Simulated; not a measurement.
Consider the formal exchange of groups at the Se–C bond: `N[SiH2]C(=O)[SeH]` + dimethylamine → `CNC[SeH]` + `N[SiH2]C=O`.

Program: an electronic-structure code. Geometries: PBE0-D4/def2-TZVP. ΔE: electronic, gas phase. CCSD(T)/CBS adds triple-zeta CCSD(T) − MP2 to the extrapolated MP2 energy (def2 sets, frozen cores). DFT in def2-TZVPP. B3LYP here is the variant with VWN-RPA as its local correlation; programs differ in this. For Se outer-core shells are correlated without core-valence functions, which leaves a few kJ/mol of doubt a bond. Scalar relativity is left out up to krypton. One conformer a species, not always the lowest.

CCSD(T)/CBS gives +0.64 eV.

Another level gave +0.82 eV. Which?
A. HF/def2-TZVPP
B. ωB97X-V/def2-TZVPP
C. PBE-D4/def2-TZVPP
D. B3LYP/def2-TZVPP

C. PBE-D4 0.82, ωB97X-V 0.60, B3LYP 0.71, HF/def2-TZVPP 0.48 eV.

Largest T1 diagnostic among the species: 0.014.

In def2-TZVPP, CCSD(T) changes the Hartree–Fock value by +0.15 eV (the triples alone add +0.06 eV) and MP2 changes it by +0.18 eV. From PBE to PBE0 (25 % exact exchange), in def2-TZVPP and without D4, ΔE moves by −0.10 eV.

CCSD(T)/CBS has its own doubt, a few kJ/mol and more with outer-core shells, so smaller differences from it don't rank the levels.

Wall times of runs on species here (9 to 11 atoms): PBE-D4/def2-TZVPP single point (4 runs), 1.8 to 2.8 s each on 2 to 4 threads; PBE0-D4/def2-TZVP vibrational analysis (2 runs), 67 s to 1.9 min each on 2 threads. They ran on various Arm Neoverse and Intel Xeon processors (where recorded). Some hosts were shared, so the times are rough. The program was a development build.
